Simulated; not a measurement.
Exchange energies: the exact (Fock) value of the Kohn-Sham orbitals and density-functional approximations, in hartree. Species: Tc [Kr] 4d5 5s2; Os3+ [Xe] 4f14 5d5; B+ [He] 2s2; P [Ne] 3s2 3p3; Yb+ [Xe] 4f14 6s1. Method: non-relativistic Kohn-Sham, PBE, spin-polarised, spherical densities, point nucleus; computed with a radial shooting solver on a logarithmic mesh with Libxc functionals. Every spin shell is full or empty, so the densities are truly spherical. Functionals are evaluated on that one density, not self-consistently.

| functional | Tc | Os3+ | B+ | P | Yb+ |
|---|---|---|---|---|---|
| exact | -124.292 | -316.204 | -3.48367 | -22.6052 | -275.707 |
| LDA | -117.90 | -304.06 | -3.0324 | -20.780 | -265.24 |
| B88 | -124.37 | -316.62 | -3.4781 | -22.606 | -276.65 |
| PBEsol | -121.35 | -310.59 | -3.2987 | -21.809 | -271.19 |
| revPBE | -123.99 | -315.60 | -3.4937 | -22.584 | -275.75 |
| RPBE | -124.06 | -315.71 | -3.5060 | -22.619 | -275.86 |
| OPTX | -125.63 | -322.23 | -3.4844 | -22.612 | -281.21 |
| AM05 | -118.37 | -304.74 | -3.1285 | -21.013 | -265.86 |
| EV93 | -124.09 | -314.86 | -3.6486 | -22.910 | -275.17 |
| r2SCAN | -124.22 | -315.82 | -3.4724 | -22.615 | -275.84 |
| Tao-Mo | -123.38 | -313.75 | -3.5066 | -22.587 | -274.12 |

Time and hardware: 5 timed runs behind this took 0.13 to 0.44 s of wall time each (median 0.3 s), on one thread (processor not recorded).
